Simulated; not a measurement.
Question: The mean radii <r> (bohr) of the occupied orbitals of an atom or ion are listed with their occupations. Calculated with a radial shooting solver on a logarithmic mesh with Libxc functionals: scalar-relativistic Kohn-Sham, PBE, spin-unpolarised, spherical densities, point nucleus.

orbital  occ.      <r>
1s          2  0.01383
2s          2  0.05702
2p          4  0.05261

Name the element and its charge.

Answer: Z = 91, protactinium, charge +83: Pa83+ in [He] 2s2 2p4. The 1s radius gives Z: for a bare nucleus <r> = (2 gamma + 1)/(2Z) with gamma = sqrt(1 - (Z/c)^2), 0.01371 bohr for Z = 91, and screening makes it slightly larger (0.01383 here). The occupations add up to 8, and the charge is Z minus that.

Cost: the run behind this took 0.05 s on one thread (processor not recorded).
